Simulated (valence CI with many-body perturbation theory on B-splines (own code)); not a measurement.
**Bh LVIII: magnetic and hyperfine properties of the levels**

Computed by configuration interaction combined with many-body perturbation theory (CI+MBPT): four valence electrons over a frozen Dirac-Fock core [Kr] 4d10, radial functions for each j: 8 s, 8 p, 9 d, 9 f, 6 g, 3 h, 2 i, with the one-electron correlation potential Σ1 (screened to all orders), the two-electron term Σ2, the three-electron term Σ3, Breit, model QED; selected single and double excitations, second order for the rest (own B-spline code, finite nucleus).

The last digits are not significant, and no measured levels were compared; by estimate large intervals hold to a few tenths of a per cent, small ones and those within an open d or f shell to about a per cent. Core correlation moves these levels by up to 15000 cm⁻¹, and in measured spectra 5 to 20 % of such shifts remained as error; rates that hang on mixing are uncertain with them. Only levels of the ground parity were solved; by the run's estimate the other parity begins above the list, which can be wrong where configurations are misplaced. The start configuration was taken from a lighter ion of the sequence.

A/g_I is the dipole constant over the nuclear g factor μ/I (μ in nuclear magnetons, uniformly magnetised nucleus), B/Q the quadrupole constant per barn. Both hold the static response of the core; the bare values leave it out. Large factors of s and p1/2 electrons are usually good to 5 to 10 %; those of open d and f shells near neutrality can be off by tens of per cent, and small factors of p3/2, d and f electrons come from cancelling terms and can be off by a factor of two or in sign, in half-filled shells by more. B is blank for J = 1/2, where it vanishes, and for nearly pure S terms. Energies count from the lowest level. Levels with J = 0 are left out.

Levels are named by their leading jj configuration (3d3/2^4 stands for four electrons in 3d with j = 3/2), which in mixed levels can hold well under half, so a name can repeat and another be missing. Letters in brackets count levels of one name in rising energy.

| Level | E (cm⁻¹) | g | A/g_I (MHz) | A/g_I bare | B/Q (MHz/b) | B/Q bare |
| --- | --- | --- | --- | --- | --- | --- |
| (4f5/2^4) J=4 | 0 | 0.789 | 24700 | 24100 | -19600 | -17900 |
| (4f5/2^4) J=2 | 55225 | 0.850 | 23700 | 23700 | 16300 | 14800 |
| (4f5/2^3 4f7/2) J=5 [a] | 238500 | 0.946 | 18800 | 19000 | -13700 | -12500 |
| (4f5/2^3 4f7/2) J=4 [a] | 269680 | 0.942 | 19800 | 20100 | -17900 | -16000 |
| (4f5/2^3 4f7/2) J=1 [a] | 284030 | 0.275 | 46500 | 43700 | 3720 | 3320 |
| (4f5/2^3 4f7/2) J=6 [a] | 289430 | 0.960 | 18700 | 19000 | -38.5 | -168 |
| (4f5/2^3 4f7/2) J=7 | 296510 | 0.975 | 18400 | 18800 | 13600 | 12000 |
| (4f5/2^3 4f7/2) J=3 [a] | 299140 | 0.938 | 20100 | 20400 | -17400 | -15600 |
| (4f5/2^3 4f7/2) J=8 | 301240 | 0.987 | 18100 | 18600 | 27700 | 24500 |
| (4f5/2^3 4f7/2) J=2 [a] | 303150 | 0.783 | 25600 | 25100 | -7810 | -6890 |
| (4f5/2^3 4f7/2) J=3 [b] | 310810 | 1.069 | 14200 | 15000 | 19900 | 17900 |
| (4f5/2^3 4f7/2) J=2 [b] | 324940 | 1.275 | 7200 | 9150 | -7990 | -7550 |
| (4f5/2^3 4f7/2) J=5 [b] | 346010 | 1.038 | 15800 | 16600 | 4270 | 3380 |
| (4f5/2^3 4f7/2) J=4 [b] | 379570 | 1.099 | 13500 | 14500 | 25500 | 22600 |
| (4f5/2^3 4f7/2) J=1 [b] | 405960 | 1.491 | -3900 | -1410 | 6720 | 5970 |
| (4f5/2^3 4f7/2) J=4 [c] | 432960 | 1.065 | 14900 | 15800 | 7740 | 6800 |
| (4f5/2^3 4f7/2) J=6 [b] | 434430 | 1.036 | 16200 | 17000 | 28400 | 25100 |
| (4f5/2^3 4f7/2) J=5 [c] | 464740 | 1.083 | 14800 | 15900 | 44300 | 39800 |
| (4f5/2^3 4f7/2) J=3 [c] | 465780 | 1.122 | 12400 | 13500 | 4300 | 3670 |
| (4f5/2^3 4f7/2) J=2 [c] | 466910 | 1.226 | 7660 | 9130 | 20300 | 18300 |
| (4f5/2^2 4f7/2^2) J=6 [a] | 506920 | 1.018 | 15800 | 16200 | -7420 | -6790 |
| (4f5/2^2 4f7/2^2) J=7 [a] | 535890 | 1.042 | 15400 | 16100 | 2710 | 2220 |
| (4f5/2^2 4f7/2^2) J=8 [a] | 547830 | 1.053 | 15300 | 16100 | 13900 | 12100 |
| (4f5/2^2 4f7/2^2) J=4 [a] | 555060 | 0.994 | 17800 | 18300 | -17400 | -15500 |
| (4f5/2^2 4f7/2^2) J=5 [a] | 557120 | 1.076 | 13600 | 14400 | -6660 | -6240 |
| (4f5/2^2 4f7/2^2) J=2 [a] | 564220 | 0.977 | 18000 | 18300 | 3170 | 2700 |
| (4f5/2^2 4f7/2^2) J=3 [a] | 568210 | 0.960 | 18500 | 18800 | -13200 | -11900 |
| (4f5/2^2 4f7/2^2) J=1 [a] | 579170 | 1.003 | 17500 | 18100 | -2330 | -2170 |
| (4f5/2^2 4f7/2^2) J=2 [b] | 581960 | 1.319 | 3740 | 5590 | 2220 | 1980 |
| (4f5/2^2 4f7/2^2) J=9 | 583210 | 1.028 | 16000 | 16700 | 39700 | 35500 |
| (4f5/2^2 4f7/2^2) J=8 [b] | 588900 | 1.007 | 16700 | 17300 | 21100 | 19100 |
| (4f5/2^2 4f7/2^2) J=4 [b] | 593020 | 1.200 | 8610 | 9930 | 4750 | 3870 |
| (4f5/2^2 4f7/2^2) J=5 [b] | 603400 | 1.029 | 16600 | 17300 | -5460 | -4900 |
| (4f5/2^2 4f7/2^2) J=6 [b] | 603450 | 1.025 | 16200 | 16800 | 253 | 198 |
| (4f5/2^2 4f7/2^2) J=2 [c] | 605030 | 0.721 | 29100 | 28400 | 1520 | 1620 |
| (4f5/2^2 4f7/2^2) J=4 [c] | 609300 | 1.080 | 12700 | 13300 | 16900 | 15200 |
| (4f5/2^2 4f7/2^2) J=3 [b] | 614520 | 1.148 | 10400 | 11400 | 10600 | 9500 |
| (4f5/2^2 4f7/2^2) J=7 [b] | 615140 | 1.031 | 16300 | 17100 | 12700 | 11400 |

Time and hardware: the calculation behind this took 3.3 min of wall time on one thread of Intel Xeon 6975P-C (Granite Rapids). The host was shared with other jobs, which can slow a run.
